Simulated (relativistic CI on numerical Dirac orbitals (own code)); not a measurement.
## Ts¹¹³⁺: sensitivity of the levels to the model

Base calculation: Dirac-Coulomb-Breit CI, orbitals from a KLI potential per configuration, model QED (radiative potential, 1s self-energy scaled to tabulated hydrogen-like ionisation energies up to Z = 110 and extrapolated), unscaled Slater integrals.

Configurations in the expansion (outside the closed core 1s2): 2s², 2s2p, 2p², 2p3s, 2s3s, 2p3p, 2s3p, 2s3d, 2s4s, 2s4p, 2s4d, 2s4f, 2s5s, 2s5p, 2s5d, 3s², 2s5f, 2s5g, 3s3p, 3p². Levels of other configurations are missing.

The lowest level and the first level of each name with at least 55 % of one term (blank where a level has no safe partner in the second run):

```tsv
Level	Base (eV)	Shift (eV)
2s² ¹S0	0.0	0.0
2s2p ³P°0	187.6	+10.5
2s2p ³P°1	221.2	-23.1
2p² ³P0	674.8	-162.8
2s2p ³P°2	15093.3	-14895.2
2s2p ¹P°1	15277.9	-14894.7
2p² ³P1	15438.8	-14926.8
2p² ¹D2	15443.6	
2p² ³P2	30432.1	
2p² ¹S0	30567.1	-29852.6
2s3s ³S1	36217.4	-11205.2
2s3p ³P°1	36308.6	
2s3s ¹S0	36310.3	-11257.7
2s3p ³P°0	36327.9	-11214.8
```

At this charge energies of transitions that change n are usually good to better than 1 %, and those within a shell (Δn = 0) to a few per cent.

(1) One thing was changed in a second run, which moved the levels as shown. Which?
A. one mean potential for all configurations
B. Breit term removed
C. configuration mixing switched off
D. P86 correlation estimate
E. non-relativistic limit
F. QED terms removed

Answers

(1) E. Non-relativistic limit. Without relativity the fine structure collapses and s electrons lose their extra binding.

LS names give the leading component of a level, which can be under half, so a name can repeat, a term be missing and a line seem to break the LS rules.

Timing: of two timed runs behind this, the shorter took 0.3 s of wall time and the longer 1.8 s, on one thread (processor not recorded).
